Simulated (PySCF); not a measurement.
# mer-Mo(C2H4)3(CO)3: computed shieldings and shifts

mer-Mo(C2H4)3(CO)3, C9H12MoO3.

Geometry:
```tsv
atom	x (Å)	y (Å)	z (Å)
Mo1	-0.317	0.061	-0.032
C2	-0.210	0.299	2.275
C3	-0.451	-1.056	1.999
H4	0.782	0.617	2.606
H5	-1.026	0.933	2.632
H6	-1.452	-1.469	2.144
H7	0.357	-1.784	2.114
C8	0.193	0.418	-2.210
C9	-1.191	0.650	-2.087
H10	0.865	1.273	-2.333
H11	0.538	-0.498	-2.700
H12	-1.905	-0.092	-2.458
H13	-1.577	1.673	-2.092
C14	1.856	-1.044	-0.095
C15	2.100	0.281	0.188
H16	1.863	-1.791	0.702
H17	1.967	-1.426	-1.111
H18	2.411	0.970	-0.599
H19	2.306	0.599	1.212
C20	-2.260	0.374	0.193
O21	-3.386	0.553	0.332
C22	-0.003	2.049	0.258
O23	0.160	3.171	0.421
C24	-0.737	-1.861	-0.548
O25	-0.993	-2.939	-0.839
```

GIAO calculations in PySCF 2.14.0 with density-fitted response routines on the PBE0-D3(BJ)/def2-SVP structure: isolated species, scalar relativity only through the core potential, equivalent atoms averaged; basis pcSseg-1 (def2-TZVP on Mo).

Task: Give the isotropic shieldings (ppm) with B3LYP, PBE0.

Result: 
```json
{"atoms": "O21", "environment": "oxygen bonded to C", "B3LYP": "-97.2", "PBE0": "-94.6"}
{"atoms": "O23/O25", "environment": "oxygen bonded to C", "B3LYP": "-95.5", "PBE0": "-94.2"}
{"atoms": "C20", "environment": "carbon bonded to Mo, O", "B3LYP": "-53.9", "PBE0": "-47.8"}
{"atoms": "C22/C24", "environment": "carbon bonded to Mo, O", "B3LYP": "-51.0", "PBE0": "-45.8"}
{"atoms": "C14/C15", "environment": "carbon bonded to C, Mo, 2 H", "B3LYP": "92.1", "PBE0": "98.9"}
{"atoms": "C2/C3/C8/C9", "environment": "carbon bonded to C, Mo, 2 H", "B3LYP": "125.9", "PBE0": "133.0"}
{"atoms": "H16/H17/H18/H19", "environment": "hydrogen on a carbon bonded to C, Mo", "B3LYP": "28.12", "PBE0": "27.97"}
{"atoms": "H4/H5/H6/H7/H10/H11/H12/H13", "environment": "hydrogen on a carbon bonded to C, Mo", "B3LYP": "29.52", "PBE0": "29.40"}
{"atoms": "HOMO–LUMO gap (eV)", "environment": "–", "B3LYP": "4.91", "PBE0": "5.32"}
```

Task: And the chemical shifts, against references computed in the same way?

Result: 
```json
{"atoms": "O21", "nucleus, reference": "17O, H2O", "B3LYP": "431.2", "PBE0": "429.1"}
{"atoms": "O23/O25", "nucleus, reference": "17O, H2O", "B3LYP": "429.6", "PBE0": "428.7"}
{"atoms": "C20", "nucleus, reference": "13C, TMS", "B3LYP": "233.1", "PBE0": "232.2"}
{"atoms": "C22/C24", "nucleus, reference": "13C, TMS", "B3LYP": "230.2", "PBE0": "230.2"}
{"atoms": "C14/C15", "nucleus, reference": "13C, TMS", "B3LYP": "87.1", "PBE0": "85.5"}
{"atoms": "C2/C3/C8/C9", "nucleus, reference": "13C, TMS", "B3LYP": "53.3", "PBE0": "51.4"}
{"atoms": "H16/H17/H18/H19", "nucleus, reference": "1H, TMS", "B3LYP": "3.27", "PBE0": "3.30"}
{"atoms": "H4/H5/H6/H7/H10/H11/H12/H13", "nucleus, reference": "1H, TMS", "B3LYP": "1.86", "PBE0": "1.87"}
```

Task: Which part of the shielding of O21 depends on the functional?

Result: Diamagnetic: B3LYP 405, PBE0 404 ppm; paramagnetic: B3LYP -503, PBE0 -499 ppm.

Mo is described by an effective core potential, so it has no shielding of its own here; spin–orbit effects on the atoms bonded to it, which can be large, are absent, and the values of these neighbours are rough. Unscaled 17O shifts of doubly bonded oxygen tend to come out too high, by tens of ppm or more. Experimental scales use liquid or dissolved standards, which lie at an offset from isolated H2O (liquid H2O: subtract about 36 ppm).

Wall-clock times with 25 atoms in the input: B3LYP/pcSseg-1 Mo:def2-TZVP NMR shielding, 58 s; PBE0/pcSseg-1 Mo:def2-TZVP NMR shielding, 73 s. They ran on 2 threads of AMD EPYC 9R45. This isn't a like-for-like benchmark. The hosts were shared with other jobs, which can slow a run.
